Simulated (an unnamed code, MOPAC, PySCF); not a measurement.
Dimer: AsH3 (SMILES [AsH3]) (first 4 atoms) with H4OSi (SMILES O[SiH3]); geometry from B3LYP-D3(BJ)/def2-TZVP.
(charge 0, multiplicity 1):
```xyz
10

As    -0.371    -0.127    -0.245
H     -1.827    -0.187    -0.675
H      0.150    -0.509    -1.620
H     -0.257     1.365    -0.515
O      0.745    -1.331     2.915
Si     0.623    -0.073     3.971
H      0.487    -1.163     1.999
H      1.508     1.059     3.593
H      1.028    -0.596     5.291
H     -0.766     0.451     4.048
```

Interaction energies are E(AB) − E(A) − E(B) at the monomers' geometry in the complex; basis-set methods are counterpoise corrected.

Correlated levels freeze the cores. Filled d and f shells under p-block atoms count as core. CBS(a, b) extrapolates the correlation energy as X⁻³ and adds the Hartree–Fock energy of set b. The state reached by PM3, PM6 isn't checked.

Programs: unnamed code; MOPAC for PM3, PM6 (differences of heats of formation); PySCF for the dispersion terms. Values without a source in brackets are computed.

```tsv
level	interaction energy (kcal/mol)
PM3	3.09
PM6	0.86
BLYP/def2-TZVPPD	-1.43
B97M-V/def2-TZVPPD	-3.06
PBE0/def2-TZVPPD	-2.65
CAM-B3LYP/def2-TZVPPD	-2.29
CAM-B3LYP-D3(BJ)/def2-TZVPPD	-3.49
B2PLYP-D4/def2-TZVPPD	-3.06
MP2/CBS(def2-TZVPPD, def2-QZVPPD) + ΔCCSD(T)/def2-SVPD	…
```

**Question.** Complete the blanks.

**Answer.** 
- MP2/CBS(def2-TZVPPD, def2-QZVPPD) + ΔCCSD(T)/def2-SVPD, interaction energy (kcal/mol): -2.96
